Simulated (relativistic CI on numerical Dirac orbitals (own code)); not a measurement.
Slater and spin-orbit integrals, Rf¹⁷⁺

These numbers are calculated, not measured: Dirac-Coulomb-Breit CI, separate exchange-only KLI orbitals for each configuration, QED by a radiative potential, unscaled Slater integrals (own radial code, finite nucleus).

Slater integrals F^k, G^k are unscaled and averaged over j, outside the closed core [Kr] 4d10 4f14 5p6 5d10; ζ comes from projecting the Hamiltonian with its Breit term on Σ l·s of the shell.

- 5s²5f⁷6s²: F^2(5f,5f) = 133130, F^4(5f,5f) = 89856, F^6(5f,5f) = 67215, ζ(5f) = 8579.5 cm⁻¹; <r>(5f) = 0.7705, <r^2>(5f) = 0.6774 (bohr units).
- 5s²5f⁹: F^2(5f,5f) = 132030, F^4(5f,5f) = 89064, F^6(5f,5f) = 66593, ζ(5f) = 8293.1 cm⁻¹; <r>(5f) = 0.7773, <r^2>(5f) = 0.6895 (bohr units).
- 5s²5f⁸6s: F^2(5f,5f) = 132560, F^4(5f,5f) = 89450, F^6(5f,5f) = 66895, ζ(5f) = 8435.7, G^3(5f,6s) = 55651 cm⁻¹; <r>(5f) = 0.774, <r^2>(5f) = 0.6836, <r>(6s) = 0.9996, <r^2>(6s) = 1.107 (bohr units).

Averages of the first 7 configurations, taken without configuration mixing, which lowers the lowest level and can move excited configurations by several eV; other configurations of the list can lie among them:

| Configuration | Parity | States | Average energy above the lowest level (eV) |
| --- | --- | --- | --- |
| 5s²5f⁷6s² | odd | 3432 | 18.5 |
| 5s²5f⁹ | odd | 2002 | 88.8 |
| 5s²5f⁸6s | even | 6006 | 52.6 |
| 5s²5f⁶6s²7s | even | 6006 | 147.3 |
| 5s²5f⁵6s²7s² | odd | 2002 | 284.4 |
| 5s²5f⁷7s² | odd | 3432 | 344.8 |
| 5f⁹6s² | odd | 2002 | 1122.5 |

Cost: the run behind this took 1.6 s of wall time on one thread (processor not recorded).
